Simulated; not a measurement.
Species: the hassium ion Hs17+. Configuration: [Rn] 5f5. All-electron calculation, scalar-relativistic Kohn-Sham, MS2 meta-GGA, spin-polarised, spherical densities, finite nucleus; open shells are filled with parallel spins first (spin-orbit coupling, left out, can overturn this in heavy ions); meta-GGA in the generalised Kohn-Sham scheme; Fermi nuclear charge, rms radius 5.97 fm (estimated from 0.836 A^(1/3) + 0.57 fm). Program: a radial shooting solver on a logarithmic mesh with Libxc functionals.

Unscreened Slater integrals over Kohn-Sham orbitals (eV). They are taken over the spin-up orbitals. Empty in this configuration: 6d.

integral,value
"F0(6p,6p)",23.335
"F2(6p,6p)",12.852
"F0(6p,5f)",26.867
"F2(6p,5f)",11.405
"G2(6p,5f)",4.8276
"G4(6p,5f)",4.1039
"F0(6p,6s)",24.792
"G1(6p,6s)",15.303
"F0(6p,5d)",27.605
"F2(6p,5d)",10.557
"G1(6p,5d)",2.9278
"G3(6p,5d)",2.9843
"F0(6p,6d)",21.624
"F2(6p,6d)",11.519
"G1(6p,6d)",13.671
"G3(6p,6d)",8.8323
"F0(5f,5f)",35.461
"F2(5f,5f)",18.412
"F4(5f,5f)",12.461
"F6(5f,5f)",9.3437
"F0(5f,6s)",29.727
"G3(5f,6s)",7.1845
"F0(5f,5d)",37.511
"F2(5f,5d)",19.398
"F4(5f,5d)",13.141
"G1(5f,5d)",24.091
"G3(5f,5d)",15.337
"G5(5f,5d)",11.143
"F0(5f,6d)",24.181
"F2(5f,6d)",9.0666
"F4(5f,6d)",4.9904
"G1(5f,6d)",2.8330
"G3(5f,6d)",2.8682
"G5(5f,6d)",2.4444
"F0(6s,6s)",26.781
"F0(6s,5d)",30.748
"G2(6s,5d)",5.5479
"F0(6s,6d)",22.646
"G2(6s,6d)",7.9017
"F0(5d,5d)",40.062
"F2(5d,5d)",21.238
"F4(5d,5d)",14.633
"F0(5d,6d)",24.750
"F2(5d,6d)",8.2920
"F4(5d,6d)",4.2699
"G0(5d,6d)",1.6590
"G2(5d,6d)",2.2349
"G4(5d,6d)",1.9988
"F0(6d,6d)",20.353
"F2(6d,6d)",11.103
"F4(6d,6d)",7.7544

Derived for the open shells (J is the average intra-shell exchange parameter used in DFT+U). 5f: F4/F2 = 0.677, F6/F2 = 0.507, J = (286 F2 + 195 F4 + 250 F6)/6435 = 1.559 eV.

Timing: the calculation behind this took 0.37 s on one thread (processor not recorded).
